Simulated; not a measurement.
The structure below was handed to an optimiser as a first guess. Ge(OMe)4, multiplicity 1.

```xyz
21

C     -0.7975    -2.3692    -1.3600
O     -0.6590    -0.9060    -1.3416
Ge     0.0719    -0.0118     0.0358
O     -0.3798     1.6351    -0.3484
C     -1.6476     2.1219    -0.8713
O     -0.6350    -0.7505     1.4315
C     -0.2444    -0.4867     2.7910
O      1.7633    -0.0404     0.1685
C      2.6936     0.7425    -0.5262
H     -1.6622    -2.5472    -2.0546
H     -1.0182    -2.7635    -0.3588
H      0.0643    -2.8055    -1.7473
H     -2.2926     2.5076    -0.0678
H     -2.1591     1.3620    -1.4203
H     -1.3868     2.9195    -1.5832
H      0.8052    -0.5831     2.9394
H     -0.5801     0.4835     3.0908
H     -0.7592    -1.2294     3.3957
H      2.6443     0.4438    -1.6156
H      2.4767     1.7781    -0.4442
H      3.7024     0.4994    -0.1135
```
Charge 0, spin multiplicity 1.

Method: PBE0/def2-SVP, unrestricted.

After 16 energy evaluations the energy has fallen by 11.7 kcal/mol and the intended bonds are there, in a shape that is tetrahedral. The end point is a minimum.

Final geometry:
Distances (Å): C1–O2 1.408, C1–H10 1.101, C1–H11 1.103, C1–H12 1.105, O2–Ge3 1.754, Ge3–O4 1.754, Ge3–O6 1.754, Ge3–O8 1.754, O4–C5 1.408, C5–H13 1.105, C5–H14 1.103, C5–H15 1.101, O6–C7 1.408, C7–H16 1.103, C7–H17 1.105, C7–H18 1.101, O8–C9 1.408, C9–H19 1.105, C9–H20 1.103, C9–H21 1.101; angles (°): O2–C1–H10 108.1, O2–C1–H11 112.2, O2–C1–H12 111.8, H10–C1–H11 108.4, H10–C1–H12 108.0, H11–C1–H12 108.3, C1–O2–Ge3 121.9, O2–Ge3–O4 106.5, O2–Ge3–O6 106.5, O2–Ge3–O8 115.6, O4–Ge3–O6 115.6, O4–Ge3–O8 106.5, O6–Ge3–O8 106.5, Ge3–O4–C5 121.9, O4–C5–H13 111.8, O4–C5–H14 112.2, O4–C5–H15 108.1, H13–C5–H14 108.3, H13–C5–H15 108.0, H14–C5–H15 108.4, Ge3–O6–C7 121.9, O6–C7–H16 112.2, O6–C7–H17 111.8, O6–C7–H18 108.1, H16–C7–H17 108.3, H16–C7–H18 108.4, H17–C7–H18 108.0, Ge3–O8–C9 121.9, O8–C9–H19 111.8, O8–C9–H20 112.2, O8–C9–H21 108.1, H19–C9–H20 108.3, H19–C9–H21 108.0, H20–C9–H21 108.4.

No other multiplicity that converged ends lower. At the end point <S²> = 0.00. Bonds are judged by distance (1.2 times the sum of covalent radii, 1.32 for bridging hydrogen, 1.5 where pieces are held stiffly; atoms across a flat four-ring of two O, N, S or halogen bridges, and doubly bridged s-block atoms, are not joined).
